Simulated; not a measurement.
`C[Si@@H](O)O[Si@H](O)Cl` + `C=C[SiH](C)O` → `C=C[Si@H](O)[Si@@H](O)Cl` + `CO[SiH](C)O`  (redistribution)

Isolated molecules relaxed with PBE0-D4/def2-TZVP; ΔE leaves out vibrations. CCSD(T)/CBS is the MP2 limit (def2-TZVPP, def2-QZVPP) plus CCSD(T) − MP2 in def2-TZVPP, frozen cores. Functionals use def2-TZVPP. B3LYP here is the variant with VWN-RPA as its local correlation; programs differ in this. One conformer a species, not always the lowest.

(1) Is it downhill or uphill in electronic energy at CCSD(T)/CBS, and by how much? (Estimate.)

(2) What do these levels give: r2SCAN-D4, ωB97M-V, B2PLYP, B3LYP, SCS-MP2/def2-QZVPP, HF/CBS(def2)? (Estimate.)

Largest T1 diagnostic among the species: 0.012.

Answers

(1) The program gave: Uphill: ΔE = +258.6 kJ/mol.

(2) The program gave: r2SCAN-D4 256.1, ωB97M-V 261.5, B2PLYP 254.8, B3LYP 244.2, SCS-MP2/def2-QZVPP 263.7, HF/CBS(def2) 265.3 kJ/mol.

From PBE to PBE0 (25 % exact exchange), in def2-TZVPP and without D4, ΔE moves by +12.7 kJ/mol.

Wall-clock time of a run on species here: PBE0-D4/def2-TZVP vibrational analysis, 5.1 min. It ran on 4 threads (processor not recorded). Development build of the program.
